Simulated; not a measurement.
The first iterations of a band of CH7NSSi (11 atoms, charge 0, multiplicity 1).

Theory: RKS PBE-D4/def2-SVP.

```yaml
movable_images: 7
climbing_image: yes
spring: 0.5 eV/Å²
optimiser: quadratic models (default)
start_path: through a guess of the saddle point
force_threshold: 0.05 eV/Å
iteration_limit: 60
end_points: relaxed
```

Image 0:

```xyz
11
Properties=species:S:1:pos:R:3
C -1.017 1.088 -0.221
Si 0.035 -0.431 0.133
N 1.566 0.129 0.735
S 0.530 -1.580 -1.644
H -1.988 0.790 -0.664
H -1.229 1.655 0.710
H -0.501 1.762 -0.934
H -0.758 -1.376 1.012
H 1.594 0.940 1.358
H 2.297 -0.545 0.974
H -0.463 -2.490 -1.441
```

Image 8:

```xyz
11
Properties=species:S:1:pos:R:3
C -0.925 0.925 0.148
Si 0.048 -0.400 1.185
N 1.604 0.382 1.148
S 0.107 -2.043 -1.401
H -1.849 0.502 -0.298
H -1.251 1.732 0.843
H -0.330 1.403 -0.661
H -0.547 -1.172 -2.221
H 1.865 1.211 0.602
H 2.407 -0.004 1.651
H -1.064 -2.592 -0.976
```

| iteration | highest image above the first end (eV) | largest band force component (eV/Å) |
| --- | --- | --- |
| 1 | 46.015 | 136.332 |
| 2 | 16.945 | 54.718 |
| 3 | 9.211 | 30.317 |
| 4 | 4.654 | 15.550 |
| 5 | 2.887 | 7.825 |
| 6 | 2.421 | 2.463 |
| 7 | 2.537 | 4.631 |
| 8 | 2.285 | 0.787 |
| 9 | 2.459 | 1.556 |

Q: Does the band converge within its limit, and where does its top end?

A: The forces met the threshold. It ended after 28 iterations with the highest image 2.230 eV above the first end. The profile has 2 maxima (images 3, 6) with wells between them (image 5): this band takes more than one step, which may be the mechanism or a detour left from its start path. A structure lower than the first end lies on the path between it and the top, so the climb from that side starts below the end, which may itself be a saddle point or a shallow side well. Neighbouring images differ by up to 1.9 eV, so the band resolves the path poorly. Another band between the same ends (7 images) ends at a top of the same energy, where a vibrational analysis finds 1 clearly imaginary mode. The orbitals stay closed-shell, which can raise the energy where a bond breaks towards radicals; this wasn't checked here.

Time of the run: 4.6 min on 2 threads of Arm Neoverse V2, with other jobs on the host, peak memory 0.14 GiB.
